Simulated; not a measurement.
Reaction (ligand exchange at the Si–N bond): `[SiH3]/N=C1\C[SiH2]1` + `[OH][SbH2]` → `[SiH3][O][SbH2]` + `N=C1C[SiH2]1`

Program: an electronic-structure code. Geometries: PBE0-D4/def2-TZVP. ΔE: electronic, gas phase. CBS: MP2 limit from def2 TZ/QZ plus the TZ coupled-cluster correction, frozen cores. Functionals use def2-TZVPP. B3LYP here is the variant with VWN-RPA as its local correlation; programs differ in this. def2 core potentials past Kr. For Sb outer-core shells are correlated without core-valence functions, which leaves a few kJ/mol of doubt a bond. One conformer a species, not always the lowest.

```json
{"level": "ωB97M-V", "ΔE (kJ/mol)": "-64.3"}
{"level": "r2SCAN", "ΔE (kJ/mol)": "-60.2"}
{"level": "B3LYP", "ΔE (kJ/mol)": "-64.4"}
{"level": "HF/def2-TZVPP", "ΔE (kJ/mol)": "-79.8"}
{"level": "HF/def2-QZVPP", "ΔE (kJ/mol)": "-81.0"}
{"level": "MP2/def2-QZVPP", "ΔE (kJ/mol)": "-63.4"}
{"level": "SCS-MP2/def2-QZVPP", "ΔE (kJ/mol)": "-67.5"}
{"level": "CCSD/CBS(def2)", "ΔE (kJ/mol)": "-68.1"}
```

What does CCSD(T)/CBS give? (An estimate is asked.)

Computed: -64.8 kJ/mol. The listed levels differ from it by 0.5, 4.6, 0.4, -15.0, -16.2, 1.4, -2.7, -3.3 kJ/mol.

Largest T1 diagnostic among the species: 0.014.

From PBE to PBE0 (25 % exact exchange), in def2-TZVPP and without D4, ΔE moves by −5.8 kJ/mol. In def2-TZVPP, CCSD(T) changes the Hartree–Fock value by +14.1 kJ/mol (the triples alone add +3.3 kJ/mol) and MP2 changes it by +16.3 kJ/mol.

CCSD(T)/CBS has its own doubt, a few kJ/mol and more with outer-core shells, so smaller differences from it don't rank the levels.

Wall-clock times of runs on species here (5 to 12 atoms): PBE0-D4/def2-TZVPP single point (4 runs), 1.1 to 3.1 s each on 2 to 4 threads; wB97M-V/def2-TZVPP single point (4 runs), 4.7 to 13 s each on 2 to 4 threads; PBE0-D4/def2-TZVP relaxation (4 runs), 8.5 to 77 s each on 2 to 4 threads; PBE0-D4/def2-TZVP vibrational analysis (3 runs), 27 s to 2.1 min each on 2 threads. They ran on various Arm Neoverse and Intel Xeon processors. The hosts were shared, and the program was a development build.
